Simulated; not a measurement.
H2AlO2 (SMILES [OH][Al+][OH]), charge +1, singlet, at a GFN2-xTB geometry (such geometries of metal compounds can be far from the true shape).

Input for the program:
Input:
```yaml
crystal:
  periodic: [false, false, false]
  atoms:
    - {symbol: Al, position_ang: [0.00132080, 0.02336884, 0.00560416]}
    - {symbol: O, position_ang: [1.23746324, 0.11111106, -1.01695056]}
    - {symbol: H, position_ang: [1.88158776, 0.60380242, -1.53726831]}
    - {symbol: O, position_ang: [-1.24415863, -0.22957239, 0.98854196]}
    - {symbol: H, position_ang: [-1.84519501, 0.04009327, 1.69168308]}
basis:
  gaussian:
    orbitals: 6-311++G__.json
hamiltonian:
  xc: hf
total_charge: 1
```
The basis file holds 6-311++G** in the JSON format of the Basis Set Exchange.

Question: What does this run give for the total energy, number of basis functions?

Answer: 
```
Quantity                          Value
-------------------------  ------------
total energy               -392.6868 Eh
number of basis functions            89
```
